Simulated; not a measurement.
Reaction (formal exchange of groups at a Zr–N bond): `[NH2][Zr]([F])([Cl])[Cl]` + acetylene → `C#[C][Zr]([F])([Cl])[Cl]` + NH₃

Program: an electronic-structure code. Geometries: PBE0-D4/def2-TZVP. ΔE: electronic, gas phase. CCSD(T)/CBS is the MP2 limit (def2-TZVPP, def2-QZVPP) plus CCSD(T) − MP2 in def2-TZVPP, frozen cores. This one scheme is used for every species. DFT in def2-TZVPP. B3LYP here is the variant with VWN-RPA as its local correlation; programs differ in this. def2 core potentials past Kr. For Zr outer-core shells are correlated without core-valence functions, which leaves a few kJ/mol of doubt a bond. One conformer a species, not always the lowest.

CCSD(T)/CBS gives +44.4 kJ/mol.

Question: Another level gave +40.3 kJ/mol. Which?
A. B97M-V/def2-TZVPP
B. revPBE-D4/def2-TZVPP
C. LC-ωPBE/def2-TZVPP
D. B3LYP/def2-TZVPP

Answer: B. revPBE-D4 40.3, LC-ωPBE 54.9, B3LYP 45.7, B97M-V 35.7 kJ/mol.

Largest T1 diagnostic among the species: 0.016.

In def2-TZVPP, CCSD(T) changes the Hartree–Fock value by −5.3 kJ/mol (the triples alone add −3.0 kJ/mol) and MP2 changes it by −5.9 kJ/mol. Leaving LDA and LC-ωPBE aside and taking each functional with its dispersion term where it has one, the values, not all of them listed here, spread over 16.0 kJ/mol, from B97M-V to CAM-B3LYP-D4. LDA lies +9.1 kJ/mol from PBE without D4. At CCSD(T), def2-SVP lies +4.6 kJ/mol from the extrapolated value and def2-TZVPP −4.3 kJ/mol.

CCSD(T)/CBS has its own doubt, a few kJ/mol and more with outer-core shells, so smaller differences from it don't rank the levels.

Wall-clock times of runs on species here (4 to 7 atoms): revPBE-D4/def2-TZVPP single point (4 runs), 0.3 to 2.8 s each on 2 to 4 threads; B3LYP-D4/def2-TZVPP single point (4 runs), 0.45 to 7 s each on 2 to 4 threads; CCSD(T)/def2-QZVPP single point (2 runs), 10 s each on 2 threads; CCSD(T)/def2-TZVPP single point (4 runs), 1.1 s to 4.9 min each on 2 to 4 threads. They ran on AMD EPYC 7R13 or Arm Neoverse V1 (where recorded). Some hosts were shared, and the program was a development build.
